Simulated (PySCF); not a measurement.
Cartesian coordinates in Å; atom numbers follow the order of the lines, from 1:
```xyz
21

Cr   -0.3928    0.0020   -0.2861
C    -1.3056   -0.7030    1.5374
C    -1.2719    0.7239    1.5462
C     0.0868    1.1292    1.5054
C     0.8949   -0.0416    1.4721
C     0.0318   -1.1719    1.4932
H    -2.1996   -1.3240    1.5642
H    -2.1349    1.3871    1.5802
H     0.4500    2.1558    1.4990
H     1.9840   -0.0683    1.4862
H     0.3472   -2.2141    1.4755
Si    1.8357    0.0257   -1.2894
H     2.6244   -1.1858   -0.8823
H     2.6183    1.2128   -0.8068
H     1.8555    0.0710   -2.7846
C    -0.1890    1.5076   -1.2888
O    -0.1033    2.4920   -1.8814
C    -2.0298   -0.0082   -1.0897
O    -3.0704   -0.0145   -1.5759
C    -0.1613   -1.4906   -1.3025
O    -0.0568   -2.4692   -1.9014
```

Geometry: PBE0-D3(BJ)/def2-SVP; GIAO absolute shieldings from PySCF, gas phase, non-relativistic, averaged over equivalent atoms.

At PBE0/pcSseg-1 (pcSseg-2 on Cr) (324 basis functions):
```tsv
atoms	σ (ppm)
Cr1	-963.4
C18	-68.8
C16/C20	-60.4
C2/C3/C4/C5/C6	93.8
H7/H8/H9/H10/H11	26.87
H13/H14/H15	27.10
Si12	390.7
O19	-119.9
O17/O21	-113.5
```

Task: What do these become at B3LYP/pcSseg-1 (pcSseg-2 on Cr)?

Result: 
```
           atoms  σ at B3LYP/pcSseg-1 (pcSseg-2 on Cr)  change
             Cr1                                -978.9   -15.5
             C18                                 -75.0    -6.2
         C16/C20                                 -66.6    -6.2
  C2/C3/C4/C5/C6                                  87.1    -6.7
H7/H8/H9/H10/H11                                 27.03   +0.16
     H13/H14/H15                                 27.29   +0.19
            Si12                                 370.8   -19.9
             O19                                -122.4    -2.5
         O17/O21                                -115.7    -2.2
```

The largest change is at Si12 (silicon bonded to Cr, 3 H). Cost: 324 basis functions. The order of the carbon signals is the same at both levels.

Wall time of the runs with 21 atoms in the input: B3LYP/pcSseg-1 Cr:pcSseg-2 NMR shielding, 80 s; PBE0/pcSseg-1 Cr:pcSseg-2 NMR shielding, 1.8 min. They ran on 2 threads of Intel Xeon Platinum 8124M. The times give a sense of scale, and aren't a controlled comparison. The hosts were shared, so the times are rough.
